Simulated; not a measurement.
**Worked example: C2HCl2F3 + C2H2F2 → C2HClF4 + C2H2ClF**

Species: C2HCl2F3 (2,2-dichloro-1,1,1-trifluoroethane) `FC(F)(F)C(Cl)Cl`, singlet; C2H2F2 (vinylidene fluoride) `C=C(F)F`, singlet; C2HClF4 `FC(Cl)C(F)(F)F`, singlet; C2H2ClF (fluorochloroethylene) `C=C(F)Cl`, singlet. The partners trade Cl for F; both sit on C, so the bond types are kept.

Shapes, held fixed at every level: PBE0-D4/def2-TZVP. Programs: an electronic-structure code. The zero-point and thermal change to 298 K, harmonic and unscaled (PBE0-D4/def2-TZVP), is 0.0 kJ/mol.

At CCSD(T)/CBS estimate; 1 Eh = 2625.50 kJ/mol:

| species | energy (Eh) |
| --- | --- |
| C2HCl2F3 | -1295.632937 |
| C2H2F2 | -276.852808 |
| C2HClF4 | -935.642577 |
| C2H2ClF | -636.839222 |

Question: Work out ΔH(298 K) of the reaction at this level.

Answer: 
1. Products less reactants: (-935.642577) + (-636.839222) − [(-1295.632937) + (-276.852808)] = 0.003946 Eh = +10.4 kJ/mol.
2. With the thermal change: +10.4 + (0.0) = +10.4 kJ/mol.

Other levels give +7.6 (B2PLYP/def2-TZVPP) to +16.0 kJ/mol (MP2/def2-SVP). No measured value is set beside it here. The CBS estimate extrapolates MP2 from def2-TZVPP and def2-QZVPP and adds CCSD(T) − MP2 in the triple-zeta set, cores frozen.

Timing: 28 of the runs behind this (inputs of 6 to 8 atoms) took 1.1 s to 4.9 min of wall time each (median 5.1 s), on 2 to 4 threads of Arm Neoverse V1 or Intel Xeon at 2.7 GHz (where recorded). Some hosts were shared, and the program was a development build.
